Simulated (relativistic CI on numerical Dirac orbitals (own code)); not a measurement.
Electric-dipole lines of Lv CXVI

Calculated at this level of theory: Dirac equation for one electron, model QED (radiative potential, 1s self-energy scaled to tabulated hydrogen-like ionisation energies) (own radial code, finite nucleus).

Configurations in the expansion: 1s, 2s, 2p, 3s, 3p, 3d, 4s, 4p, 4d, 4f, 5s, 5p, 5d, 5f, 5g, 6s, 6p, 6d. Levels of other configurations are missing.

```csv
λ vac (nm),Lower,Upper,A (s⁻¹),log gf,S velocity/length
0.02967,2p ²P°1/2 [2],3d ²D3/2 [7],1.27e+16,-0.17,1.00
0.04553,2p ²P°3/2 [4],3d ²D5/2 [9],1.13e+16,0.32,1.00
0.08320,2s ²S1/2 [3],2p ²P°3/2 [4],1.54e+15,-0.19,1.00
0.12482,3d ²D3/2 [7],4f ²F°5/2 [14],2.54e+15,0.55,1.00
0.12492,3p ²P°3/2 [8],4d ²D5/2 [15],1.23e+15,0.24,1.00
0.13494,3d ²D5/2 [9],4f ²F°7/2 [16],2.47e+15,0.73,1.00
0.26800,4d ²D3/2 [12],5f ²F°5/2 [21],4.45e+14,0.46,1.00
0.26818,4p ²P°3/2 [13],5d ²D5/2 [22],2.47e+14,0.20,1.00
0.26961,3p ²P°1/2 [5],3d ²D3/2 [7],2.07e+14,-0.04,1.00
0.27922,3s ²S1/2 [6],3p ²P°3/2 [8],2.57e+14,0.08,1.00
0.28673,4f ²F°5/2 [14],5g ²G7/2 [23],7.71e+14,0.88,1.00
0.28680,4d ²D5/2 [15],5f ²F°7/2 [24],4.67e+14,0.66,1.00
0.29542,4f ²F°7/2 [16],5g ²G9/2 [25],7.67e+14,1.00,1.00
0.49434,5p ²P°3/2 [20],6d ²D5/2 [30],7.11e+13,0.19,1.00
0.65638,4p ²P°1/2 [10],4d ²D3/2 [12],6.12e+13,0.20,1.00
0.67906,4s ²S1/2 [11],4p ²P°3/2 [13],6.18e+13,0.23,1.00
1.3141,5p ²P°1/2 [17],5d ²D3/2 [19],2.09e+13,0.34,1.00
1.3585,5s ²S1/2 [18],5p ²P°3/2 [20],1.98e+13,0.34,1.00
2.3163,6p ²P°1/2 [26],6d ²D3/2 [28],8.41e+12,0.43,1.00
2.3935,6s ²S1/2 [27],6p ²P°3/2 [29],7.75e+12,0.43,1.01
```

Terms are leading LS components. Brackets give the number of a level in order of energy, since labels repeat. The list gives strong lines, with weight on those to low levels. Levels whose partners in the same complex of configurations lie outside the list can be far off, and so can their lines. Rates are taken at the computed energies, electric ones in the length gauge. A velocity-to-length ratio far from 1 marks an uncertain rate.

Run time: a run of the calculation behind this needed 2.3 s (wall time) on one thread (processor not recorded).
